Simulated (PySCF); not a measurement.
**Unknowns**

[PySCF 2.14.0 with density-fitted response routines: geometry from GFN2-xTB; shielding tensors at PBE0/pcSseg-1 (GIAO); fast rotation and ring inversion assumed for equivalent nuclei; non-relativistic; no solvent model; one conformer]

Shifts are taken against calculated references (same method and geometry level): TMS for $^{1}$H (σref 31.72) and $^{13}$C (σref 186.93). Where no couplings were computed, multiplicities follow the n + 1 count of equivalent neighbours, and m marks all less simple cases (inequivalent or close neighbours, rings, F or P nearby). Shifts are as computed. Against solution values, carbons near 30 ppm lie about +3 ppm off and those near 130 ppm about +5 ppm. Of 1211 compounds with measured shifts, 218 miss one by over three times the rms of a fit or turn the order of signals round; such compounds aren't used in these exercises.

**Question.** C$_{9}$H$_{9}$N. $^{1}$H NMR (300 MHz, computed): δ 6.91 (d, 1H), 6.52 (d, 1H), 6.25 (m, 1H), 6.23 (m, 1H), 6.14 (s, 1H), 3.45 (q, 1H), 1.51 (d, 3H). $^{13}$C{$^{1}$H} NMR (computed): δ 159.2 (C), 153.2 (C), 139.2 (CH), 134.7 (CH2), 133.5 (CH), 126.5 (CH), 125.3 (C), 27.5 (CH), 22.4 (CH3). Identify the compound.

**Answer.** SMILES C=C1C=CC([C@@H](C)C#N)=C1. Rings plus π bonds: 6 (1 ring in the answer). 9 carbon signals for 9 carbons: no two carbons are equivalent. Carbon types of the structure: 3 × C, 4 × CH, 1 × CH2, 1 × CH3, which accounts for all hydrogens. δC 159.2, 153.2: fully substituted alkene carbon; the olefinic region. δC 139.2, 133.5, 126.5: alkene CH; as expected for a trigonal carbon in a double bond. δC 134.7: terminal =CH2 carbon; an sp2 carbon of a C=C bond. δC 125.3: nitrile carbon; this is the usual window of a C≡N carbon, which has no attached hydrogen.

The shifts were computed for this structure.

**Question.** C$_{9}$H$_{9}$N. $^{1}$H NMR (500 MHz, computed): δ 7.72 (m, 2H), 7.66 (m, 2H), 7.65 (m, 1H), 2.81 (t, 2H), 2.38 (t, 2H). $^{13}$C{$^{1}$H} NMR (computed): δ 143.9 (C), 134.8 (CH), 134.6 (CH), 133.2 (CH), 123.5 (C), 37.0 (CH2), 22.9 (CH2). Identify the compound.

**Answer.** 3-Phenylpropionitrile (SMILES N#CCCc1ccccc1). Rings plus π bonds: 6 (1 ring in the answer). 7 carbon signals for 9 carbons: some carbons are equivalent by symmetry or fast rotation. Carbon types of the structure: 2 × C, 5 × CH, 2 × CH2, which accounts for all hydrogens. δC 143.9: substituted aromatic carbon. δC 134.8, 134.6, 133.2: aromatic CH; the aromatic region. δC 123.5: nitrile carbon; C≡N carbons fall here, among the sp2 signals but without a proton. δC 37.0: sp3 CH2 on an aromatic ring; aliphatic region, no heteroatom directly attached.

The shifts were computed for this structure.

Of two timed runs behind this (PBE0/pcSseg-1 NMR shielding; inputs of 19 atoms), the shorter needed 38 s of wall time and the longer 43 s, on one thread (processor not recorded).
